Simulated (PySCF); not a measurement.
## Vibration and rotation of PAt

UHF-CCSD(T) constants of PAt, ³Σ⁻ (triplet), unpaired electrons π ↑↑ (P def2-SVP, At def2-SVP with ECP60; scalar-relativistic core potentials (PySCF 2.14); masses 30.9738 and 209.9871 u):

- ωe: 305.6 cm⁻¹
- ωexe: 1.07 cm⁻¹
- Be: 0.09556 cm⁻¹
- αe: 0.000447 cm⁻¹
- D (centrifugal): 3.74e-08 cm⁻¹
- De to P + At: 1.54 eV

Task: Give the vibrational terms G(v) and spacings up to v = 6.

Result: G(v) = ωe(v+½) − ωexe(v+½)².

```json
{"v": "0", "G(v) (cm⁻¹)": "152.5", "G(v) − G(v−1)": "", "Bv (cm⁻¹)": "0.09534"}
{"v": "1", "G(v) (cm⁻¹)": "456.0", "G(v) − G(v−1)": "303.5", "Bv (cm⁻¹)": "0.09489"}
{"v": "2", "G(v) (cm⁻¹)": "757.3", "G(v) − G(v−1)": "301.3", "Bv (cm⁻¹)": "0.09444"}
{"v": "3", "G(v) (cm⁻¹)": "1056.5", "G(v) − G(v−1)": "299.2", "Bv (cm⁻¹)": "0.09400"}
{"v": "4", "G(v) (cm⁻¹)": "1353.5", "G(v) − G(v−1)": "297.0", "Bv (cm⁻¹)": "0.09355"}
{"v": "5", "G(v) (cm⁻¹)": "1648.4", "G(v) − G(v−1)": "294.9", "Bv (cm⁻¹)": "0.09310"}
{"v": "6", "G(v) (cm⁻¹)": "1941.2", "G(v) − G(v−1)": "292.8", "Bv (cm⁻¹)": "0.09265"}
```

Task: How well does the Morse estimate ωe²/(4ωexe) reproduce De, and what is D0?

Result: It gives 2.71 eV, 176 % of the computed De. D0 = De − G(0) = 1.54 − 0.02 = 1.52 eV.

Correlated steps freeze 9 core orbitals. Correlated levels converge slowly with the basis: in double zeta they bind strong bonds too weakly, by up to about 1 eV, and carry superposition errors of some tenths. These are scalar-relativistic numbers at best; spin–orbit coupling would shift them, the dissociation energy most. The state was picked by a PBE0 search and need not be the measured ground state.
